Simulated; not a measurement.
`BN` + `C=C=CN` → `BNC=C=C` + NH₃  (ligand exchange at a B–N bond)

Isolated molecules relaxed with PBE0-D4/def2-TZVP; ΔE leaves out vibrations. CBS: MP2 limit from def2 TZ/QZ plus the TZ coupled-cluster correction, frozen cores. This one scheme is used for every species. Functionals use def2-TZVPP. B3LYP here is the variant with VWN-RPA as its local correlation; programs differ in this. HSE06 is defined as in plane-wave codes. Each species was taken in one conformer, which may not be the lowest.

(1) Is it downhill or uphill in electronic energy at CCSD(T)/CBS, and by how much? (Best estimate.)

(2) What do these levels give: PBE-D4, B97M-V, revPBE, PBE0, B3LYP, HSE06? (Estimate.)

Largest T1 diagnostic among the species: 0.014.

Answers

(1) The program gave: Downhill: ΔE = -2.7 kcal/mol.

(2) The calculation gave: PBE-D4 -1.7, B97M-V -2.1, revPBE -1.0, PBE0 -1.3, B3LYP -1.1, HSE06 -1.3 kcal/mol.

Leaving LDA and LC-ωPBE aside and taking each functional with its dispersion term where it has one, the values, not all of them listed here, spread over 0.7 kcal/mol, from B97M-V to ωB97X-V. At CCSD(T), def2-SVP lies +1.2 kcal/mol from the extrapolated value and def2-TZVPP +0.2 kcal/mol. In def2-TZVPP, CCSD(T) changes the Hartree–Fock value by −1.5 kcal/mol (the triples alone add −0.3 kcal/mol) and MP2 changes it by −1.7 kcal/mol.

Wall-clock times of runs on species here (4 to 11 atoms): PBE0-D4/def2-TZVPP single point (4 runs), 0.46 to 3.7 s each; PBE0-D4/def2-TZVP vibrational analysis (4 runs), 7.5 s to 3.3 min each. They ran on 2 threads of various AMD EPYC and Arm Neoverse processors (where recorded). Some hosts were shared, and the program was a development build.
